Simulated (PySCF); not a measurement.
Compound: pivaloyl fluoride, C5H9FO.
Numbering: `[CH3:1][C:2]([CH3:3])([CH3:4])[C:5](=[O:6])[F:7]` (hydrogens: H8, H9, H10 on C1; H11, H12, H13 on C3; H14, H15, H16 on C4)

Computed with PySCF at PBE0/def2-SVPD, non-relativistic, on one gas-phase PBE0-D3(BJ)/def2-SVP geometry that isn't relaxed in the solvent. The solvent is an IEF-PCM continuum (cavity from Bondi-type radii × 1.2), and excitations are vertical TDDFT with non-equilibrium linear response and a frozen core. Specific hydrogen bonds and non-electrostatic terms are outside this model.

Gas-phase singlets (H = HOMO, L = LUMO):

```tsv
state	E (eV)	λ (nm)	f	leading configurations
S1	5.972	208	0.003	H→L 96%
S2	8.112	153	0.010	H→L+1 94%
S3	8.115	153	0.003	H-2→L 98%
S4	8.218	151	0.044	H-1→L 96%
S5	8.294	149	0.004	H-3→L 90%
```

Q: How does the list change in chloroform (ε = 4.711)?

A: 
```
state  E (eV)  λ (nm)      f  leading configurations  change by rank (eV)
   S1   6.052     205  0.005                 H→L 95%               +0.080
   S2   7.827     158  0.003               H-2→L 99%               -0.285
   S3   7.910     157  0.054               H-1→L 98%               -0.205
   S4   8.183     152  0.007               H-4→L 88%               -0.035
   S5   8.291     150  0.021               H→L+1 94%               -0.003
```

Q: Give the list for acetone (ε = 20.49), n² = 1.85.

A: 
```json
{"state": "S1", "E (eV)": "6.081", "λ (nm)": "204", "f": "0.005", "leading configurations": "H→L 95%", "change by rank (eV)": "+0.109"}
{"state": "S2", "E (eV)": "7.740", "λ (nm)": "160", "f": "0.003", "leading configurations": "H-2→L 99%", "change by rank (eV)": "-0.372"}
{"state": "S3", "E (eV)": "7.823", "λ (nm)": "158", "f": "0.050", "leading configurations": "H-1→L 99%", "change by rank (eV)": "-0.292"}
{"state": "S4", "E (eV)": "8.148", "λ (nm)": "152", "f": "0.007", "leading configurations": "H-4→L 88%", "change by rank (eV)": "-0.070"}
{"state": "S5", "E (eV)": "8.330", "λ (nm)": "149", "f": "0.024", "leading configurations": "H→L+1 95%", "change by rank (eV)": "+0.036"}
```

Q: The ground-state energy changes by -0.180 eV from gas to acetone. By how much does the total energy of gas-phase S1 change?

A: E(S1) = E(S0) + excitation energy, so it changes by -0.180 + 0.109 = -0.071 eV: it is lowered less than the ground state, which is what a blue shift means. This is the vertical state, with the slow part of the continuum still set for S0.

Q: How do the frontier levels move from gas to acetone?

A: 
```json
{"orbital": "LUMO+2", "gas (eV)": "1.44", "solvent (eV)": "1.55", "change (eV)": "+0.11", "Löwdin shares, gas": "C5 16 %, H9 15 %, F7 13 %, O6 11 %", "Löwdin shares, solvent": "O6 20 %, F7 12 %, C5 11 %, H16 10 %"}
{"orbital": "LUMO+1", "gas (eV)": "0.44", "solvent (eV)": "0.66", "change (eV)": "+0.22", "Löwdin shares, gas": "C3 13 %, C4 13 %, C1 10 %, C5 10 %", "Löwdin shares, solvent": "C5 16 %, C3 10 %, C4 10 %, O6 10 %"}
{"orbital": "LUMO", "gas (eV)": "-0.42", "solvent (eV)": "-0.49", "change (eV)": "-0.07", "Löwdin shares, gas": "C5 39 %, O6 33 %, F7 10 %, C2 5 %", "Löwdin shares, solvent": "C5 41 %, O6 32 %, F7 10 %, C2 5 %"}
{"orbital": "HOMO", "gas (eV)": "-8.74", "solvent (eV)": "-8.84", "change (eV)": "-0.10", "Löwdin shares, gas": "O6 58 %, C5 10 %, C2 10 %, F7 8 %", "Löwdin shares, solvent": "O6 51 %, C2 12 %, C5 11 %, F7 8 %"}
{"orbital": "HOMO-1", "gas (eV)": "-9.94", "solvent (eV)": "-9.63", "change (eV)": "+0.31", "Löwdin shares, gas": "C2 20 %, C4 18 %, C3 18 %, C1 11 %", "Löwdin shares, solvent": "C2 20 %, C4 19 %, C3 19 %, C1 11 %"}
{"orbital": "HOMO-2", "gas (eV)": "-9.98", "solvent (eV)": "-9.67", "change (eV)": "+0.31", "Löwdin shares, gas": "C1 24 %, C2 20 %, C3 12 %, C4 12 %", "Löwdin shares, solvent": "C1 24 %, C2 20 %, C3 13 %, C4 12 %"}
{"orbital": "HOMO-3", "gas (eV)": "-10.54", "solvent (eV)": "-10.33", "change (eV)": "+0.21", "Löwdin shares, gas": "C1 23 %, F7 18 %, O6 14 %, H9 13 %", "Löwdin shares, solvent": "C3 18 %, C4 18 %, C1 18 %, H14 7 %"}
```

The HOMO–LUMO gap goes from 8.32 to 8.35 eV. Rows go by rank; for HOMO-3 and LUMO+2 the atom shares or the degeneracy differ between the runs, so the row needn't follow one orbital.

Time: 25 s; peak memory 1.0 GiB. Hardware: an Arm Neoverse V2 with one thread, no GPU, shared host. This is the whole response run at PBE0/def2-SVPD in acetone, SCF included.

The values belong to the conformer `[CH3:1][C:2]([CH3:3])([CH3:4])[C:5](=[O:6])[F:7]`: C1–C2–C5–O6 1°.
